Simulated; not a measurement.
All-electron atom: Th30+ in [Kr] 4d10 4f14.

Method: scalar-relativistic Kohn-Sham, LDA (Slater exchange, VWN5 correlation), spin-polarised, spherical densities, finite nucleus; Fermi nuclear charge, rms radius 5.7848 fm; computed with a radial shooting solver on a logarithmic mesh with Libxc functionals.

Energy parts (Ry):
total: -52022.9389
kinetic: 60655.3154
electron-nucleus: -127358.3916
Hartree: 15495.1109
exchange-correlation: -814.9736

Orbitals (lengths in bohr, moments of r in powers of bohr):
orbital,occ.,eigenvalue (Ry),<r^4>
1s,2,-8136.703,2.206e-07
2s,2,-1560.376,0.00003048
2p,6,-1317.705,0.00002709
3s,2,-436.5593,0.001073
3p,6,-368.6979,0.001254
3d,10,-307.7280,0.0009617
4s,2,-153.5520,0.02117
4p,6,-131.0657,0.02840
4d,10,-107.7771,0.03421
4f,14,-82.96267,0.03520
5s,0,-74.03437,0.2646
5p,0,-65.67159,0.3588

The highest occupied level is 4f at -1128.8 eV. The electron density at the nucleus is 5.692e+06 e/bohr^3 (large components only). The density falls to 0.001 e/bohr^3 at r = 1.16 bohr. Summed over all electrons, <r^2> = 5.098 bohr^2, which gives a Langevin (diamagnetic) susceptibility term of -4.04 x 10^-6 cm^3/mol. For comparison, the ionisation energy in NIST's Atomic Spectra Database is 1090 eV (theoretical). In exact Kohn-Sham theory the highest level is minus the ionisation energy, but local and semilocal functionals leave it too shallow, through self-interaction and a potential that decays too fast; potentials with the right tail come closer.

Beside tabulated values, note that scalar-relativistic runs lack spin-orbit coupling.

Run time: the calculation behind this took 0.23 s of wall time on one thread (processor not recorded).
